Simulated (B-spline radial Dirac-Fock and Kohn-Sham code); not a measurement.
## Form factor and incoherent scattering function of Bk²⁹⁺

System: the Bk²⁹⁺ ion, configuration [Xe] 4f14.

Input file task.json (cfg lists n, l and occupation; rrms is the nuclear radius in fm):

```json
{"items": [{
  "Z": 97,
  "q": 29,
  "cfg": [[1, 0, 2], [2, 0, 2], [2, 1, 6], [3, 0, 2], [3, 1, 6], [3, 2, 10], [4, 0, 2], [4, 1, 6], [4, 2, 10], [4, 3, 14], [5, 0, 2], [5, 1, 6]],
  "A": 247,
  "rrms": 5.8153,
  "do": ["scatter"],
  "s": [0.0, 0.05, 0.1, 0.15, 0.2, 0.25, 0.3, 0.35, 0.4, 0.45, 0.5, 0.6, 0.7, 0.8, 0.9, 1.0, 1.1, 1.2, 1.4, 1.6, 1.8, 2.0, 2.5, 3.0, 3.5, 4.0, 5.0, 6.0],
  "pz": [0, 0.1, 0.2, 0.3, 0.4, 0.5, 0.6, 0.8, 1.0, 1.2, 1.4, 1.6, 1.8, 2.0, 2.5, 3.0, 4.0, 5.0, 7.0, 10.0, 15.0, 20.0, 30.0, 40.0, 60.0, 100.0],
  "hv_scatter": [1000, 2000, 8047.8, 20000, 50000, 200000, 500000, 1000000]
}]}
```

Launch: `python xray_run.py task.json out`

Calculated with a radial atomic solver, using configuration-average Dirac-Fock orbitals. f₀ is the Fourier transform of the spherical electron density, S the Waller-Hartree incoherent function, and s = sin θ/λ. The electron scattering factor follows from the Mott-Bethe formula f_e = 0.023934 Å⁻¹·(Z − f₀)/s².

```
s (Å⁻¹)      f₀       S  f_e (Å)
      0  68.000   0.000        –
   0.05  67.864   0.117  278.932
    0.1  67.461   0.463   70.699
   0.15  66.798   1.021   32.127
    0.2  65.891   1.764   18.614
   0.25  64.760   2.661   12.346
    0.3  63.428   3.679    8.928
   0.35  61.923   4.785    6.853
    0.4  60.272   5.949    5.494
   0.45  58.507   7.150    4.550
    0.5  56.655   8.369    3.862
    0.6  52.807  10.818    2.938
    0.7  48.928  13.239    2.348
    0.8  45.171  15.600    1.938
    0.9  41.638  17.867    1.636
      1  38.384  20.004    1.403
    1.1  35.425  21.987    1.218
    1.2  32.755  23.815    1.068
    1.4  28.189  27.075    0.840
    1.6  24.495  29.980    0.678
    1.8  21.521  32.667    0.558
      2  19.157  35.191    0.466
    2.5  15.276  40.898    0.313
      3  13.031  45.630    0.223
    3.5  11.287  49.260    0.167
      4   9.672  51.994    0.131
      5   7.062  55.874    0.086
      6   5.567  58.584    0.061
```

f₀ starts at the number of electrons, 68, and has fallen to half at s ≈ 1.15 Å⁻¹. The sum of ⟨r²⟩ over the electrons is 7.373 bohr². For an ion f_e diverges as s goes to zero, because of the net charge.
